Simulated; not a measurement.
Values are calculated unless marked as measured or tabulated.
Problem. Isoelectronic series with 15 electrons, each ion in its NIST ground configuration. Level of theory: scalar-relativistic Kohn-Sham, PBE, spin-unpolarised, spherical densities, point nucleus (a radial shooting solver on a logarithmic mesh with Libxc functionals). Total energies (hartree) and mean radii <r> (bohr):

| ion | configuration | E (hartree) | 3p | 3s | 2p | 2s |
|---|---|---|---|---|---|---|
| P | [Ne] 3s2 3p3 | -341.90216 | 2.373 | 1.896 | 0.4853 | 0.5197 |
| V8+ | [Ne] 3s2 3p3 | -926.23120 | 0.8704 | 0.8551 | 0.2724 | 0.3068 |
| Ga16+ | [Ne] 3s2 3p3 | -1812.12900 | 0.5509 | 0.5587 | 0.1888 | 0.2159 |
| Cs40+ | [Ne] 3s2 3p3 | -6380.7756 | 0.2616 | 0.2695 | 0.09671 | 0.1107 |
| Eu48+ | [Ne] 3s2 3p3 | -8595.3352 | 0.2217 | 0.2276 | 0.08265 | 0.09393 |
| Lu56+ | [Ne] 3s2 3p3 | -11196.7594 | 0.1917 | 0.1957 | 0.07190 | 0.08089 |
| Au64+ | [Ne] 3s2 3p3 | -14221.7094 | 0.1684 | 0.1704 | 0.06338 | 0.07035 |
| Fr72+ | [Ne] 3s2 3p3 | -17719.6463 | 0.1497 | 0.1497 | 0.05644 | 0.06156 |
| Am80+ | [Ne] 3s2 3p3 | -21759.6134 | 0.1342 | 0.1321 | 0.05066 | 0.05402 |
| Lr88+ | [Ne] 3s2 3p3 | -26443.1157 | 0.1213 | 0.1169 | 0.04577 | 0.04736 |

Estimate the row of Ag32+ ([Ne] 3s2 3p3).

Solution. E (hartree) -4525.33628; 3p 0.3179; 3s 0.3276; 2p 0.1159; 2s 0.1332.

Timing: 11 timed runs behind this needed 0.08 to 0.11 s of wall time each (median 0.09 s), on one thread (processor not recorded).
